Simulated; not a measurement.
Reaction (atomization): `[SH][Zn][Cl]` → Cl• + H• + S• + Zn (atom)

Gas-phase electronic energies from the program, PBE0-D4/def2-TZVP geometries. CBS: MP2 limit from def2 TZ/QZ plus the TZ coupled-cluster correction, frozen cores. This one scheme is used for every species, atoms too. Functionals use def2-TZVPP. HSE06 is defined as in plane-wave codes. Open shells (•) are unrestricted, without spin–orbit coupling. Spin–orbit coupling would lower the free atoms: a little for Cl, S. Scalar relativity is left out up to krypton. Each species was taken in one conformer, which may not be the lowest.

```json
{"level": "r2SCANh", "ΔE (kcal/mol)": "226.7"}
{"level": "HSE06", "ΔE (kcal/mol)": "222.5"}
```

(1) What does CCSD(T)/CBS give? (Estimate.)

Largest T1 diagnostic among the species: 0.017.

## Answers

(1) The calculation gave: +225.2 kcal/mol. The listed levels differ from it by 1.5, -2.7 kcal/mol.

From r2SCAN to r2SCAN0 (25 % exact exchange), in def2-TZVPP and without D4, ΔE moves by −3.9 kcal/mol: exact exchange takes away binding that semilocal exchange gives to molecules. At CCSD(T), def2-SVP lies −27.1 kcal/mol from the extrapolated value and def2-TZVPP −10.9 kcal/mol: correlation converges slowly with the basis, and small sets miss more of it in the bonded molecule than in its fragments. The D4 term adds +3.1 kcal/mol with B3LYP and +1.6 kcal/mol with PBE0; it sums over pairs of atoms, weighted by their polarisabilities, and B3LYP, whose exchange is more repulsive, gets the larger term.

B3LYP here is the variant with VWN-RPA as its local correlation; programs differ in this.

For atomizations the MP2-based limit and the directly extrapolated one differ by several kJ/mol either way, and by 10 to 25 for some Ge, Se and Sn compounds, so smaller differences from it don't rank the levels.

Wall times of runs on species here (4 atoms): PBE0-D4/def2-TZVPP single point, 1.2 s; PBE0-D4/def2-TZVP relaxation, 7 s; PBE0-D4/def2-TZVP vibrational analysis, 20 s. They ran on 4 threads of Arm Neoverse V2. The hosts were shared, and the program was a development build.
